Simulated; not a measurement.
Bh, 107 electrons, occupied as [Rn] 5f14 6d5 7s2. Method: non-relativistic Kohn-Sham, PBE, spin-polarised, spherical densities, point nucleus; open shells are filled with parallel spins first (spin-orbit coupling, left out, can overturn this in heavy ions); relativity is left out, which matters for an element this heavy; computed with a radial shooting solver on a logarithmic mesh with Libxc functionals.

Normalised radial functions P(r) = r R(r), r in bohr:

r,6d up,7s down
0.002794,0.0001,0.0257
0.003879,0.0004,0.0313
0.005385,0.0009,0.0358
0.007415,0.0022,0.0371
0.01029,0.0052,0.0320
0.01418,0.0119,0.0174
0.01968,0.0262,-0.0089
0.02732,0.0534,-0.0406
0.03762,0.0963,-0.0594
0.05222,0.1504,-0.0407
0.07192,0.1813,0.0213
0.09984,0.1301,0.0802
0.1386,-0.0395,0.0455
0.1909,-0.2210,-0.0720
0.2649,-0.1926,-0.1000
0.3649,0.1127,0.0565
0.5065,0.3680,0.1570
0.7031,0.1685,-0.0301
0.9683,-0.3397,-0.2411
1.344,-0.7329,-0.1410
1.851,-0.7634,0.2019
2.57,-0.5354,0.4969
3.567,-0.2693,0.5601
4.912,-0.0975,0.4129
6.819,-0.0220,0.1999
9.391,-0.0029,0.0621
13.04,-0.0002,0.0099

6d up: eigenvalue -8.385 eV, 3 radial nodes at r = 0.130, 0.330, 0.788 bohr, <r> = 2.02 bohr, 90 % of the charge inside 3.08 bohr. 7s down: eigenvalue -3.796 eV, 6 radial nodes at r = 0.0178, 0.0654, 0.158, 0.332, 0.678, 1.55 bohr, <r> = 3.95 bohr, 90 % of the charge inside 5.89 bohr.

Timing: the run behind this took 0.51 s of wall time on one thread (processor not recorded).
